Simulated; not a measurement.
The numbers below are computed, except where a source is named.
Species: Xe. Configuration: [Xe].

Code: a radial shooting solver on a logarithmic mesh with Libxc functionals. Model: Dirac Kohn-Sham, Wu-Cohen GGA, spin-unpolarised, spherical densities, finite nucleus; Fermi nuclear charge, rms radius 4.7859 fm.

Energy parts (hartree):
total: -7449.20317
kinetic: 7913.29906
electron-nucleus: -18114.07966
Hartree: 2937.98099
exchange-correlation: -186.40356

Orbitals (lengths in bohr, moments of r in powers of bohr; r(max) is where P^2 peaks):
| orbital | occ. | eigenvalue (hartree) | <r^2> | <r^4> | <1/r> | r(max) |
|---|---|---|---|---|---|---|
| 1s1/2 | 2 | -1261.970 | 0.0009641 | 2.436e-06 | 58.10 | 0.01716 |
| 2s1/2 | 2 | -196.3310 | 0.01544 | 0.0004114 | 13.59 | 0.09712 |
| 2p1/2 | 2 | -184.4953 | 0.01139 | 0.0002617 | 13.57 | 0.07438 |
| 2p3/2 | 4 | -172.5640 | 0.01267 | 0.0003164 | 12.47 | 0.07926 |
| 3s1/2 | 2 | -40.15128 | 0.1073 | 0.01751 | 4.857 | 0.2792 |
| 3p1/2 | 2 | -35.22548 | 0.1020 | 0.01661 | 4.769 | 0.2656 |
| 3p3/2 | 4 | -32.95997 | 0.1100 | 0.01921 | 4.498 | 0.2765 |
| 3d3/2 | 4 | -24.27607 | 0.09200 | 0.01544 | 4.355 | 0.2241 |
| 3d5/2 | 6 | -23.79724 | 0.09430 | 0.01616 | 4.285 | 0.2272 |
| 4s1/2 | 2 | -7.24073 | 0.5805 | 0.4950 | 1.968 | 0.6613 |
| 4p1/2 | 2 | -5.49641 | 0.6339 | 0.6097 | 1.860 | 0.6770 |
| 4p3/2 | 4 | -5.04339 | 0.6823 | 0.7069 | 1.771 | 0.7013 |
| 4d3/2 | 4 | -2.22085 | 0.8865 | 1.334 | 1.527 | 0.7436 |
| 4d5/2 | 6 | -2.14778 | 0.9091 | 1.404 | 1.504 | 0.7520 |
| 5s1/2 | 2 | -0.72604 | 3.921 | 23.73 | 0.7066 | 1.623 |
| 5p1/2 | 2 | -0.33454 | 5.722 | 55.00 | 0.5856 | 1.851 |
| 5p3/2 | 4 | -0.28874 | 6.363 | 68.75 | 0.5532 | 1.938 |

The highest occupied level is 5p3/2 at -7.857 eV. The density falls to 0.001 e/bohr^3 at r = 4.40 bohr. For comparison, the ionisation energy in NIST's Atomic Spectra Database is 12.130 eV (measured). In exact Kohn-Sham theory the highest level is minus the ionisation energy, but local and semilocal functionals leave it too shallow, through self-interaction and a potential that decays too fast; potentials with the right tail come closer.

Run on one thread of a shared host, so times are rough (Intel(R) Xeon(R) Platinum 8375C CPU @ 2.90GHz): 0.12 s of CPU time, 0.12 s wall, 13 iterations on 2437 mesh points.
